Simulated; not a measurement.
Species: B IV. Configuration: [He]. Calculated with a radial shooting solver on a logarithmic mesh with Libxc functionals: scalar-relativistic Kohn-Sham, PBE, spin-polarised, spherical densities, finite nucleus; Fermi nuclear charge, rms radius 2.406 fm.

Radial electron density D(r) = 4 pi r^2 rho(r):

r (bohr),D(r) (e/bohr)
0.01269,0.1252
0.01477,0.1662
0.0172,0.2198
0.02018,0.2936
0.02349,0.3849
0.02735,0.5018
0.03209,0.6588
0.03736,0.8469
0.04349,1.079
0.05063,1.362
0.05942,1.719
0.06917,2.114
0.08053,2.560
0.09375,3.045
0.11,3.573
0.1281,4.059
0.1491,4.483
0.1736,4.796
0.2037,4.947
0.2371,4.878
0.2761,4.579
0.324,4.030
0.3771,3.339
0.4391,2.566
0.5111,1.808
0.5998,1.123
0.6983,0.6345
0.8129,0.3133
0.9464,0.1321
1.111,0.04361
1.293,0.01219

D(r) has 1 maximum, at r = 0.210 bohr.

The run behind this took 0.04 s of wall time on one thread of AMD EPYC 7R43. The host was shared with other jobs.
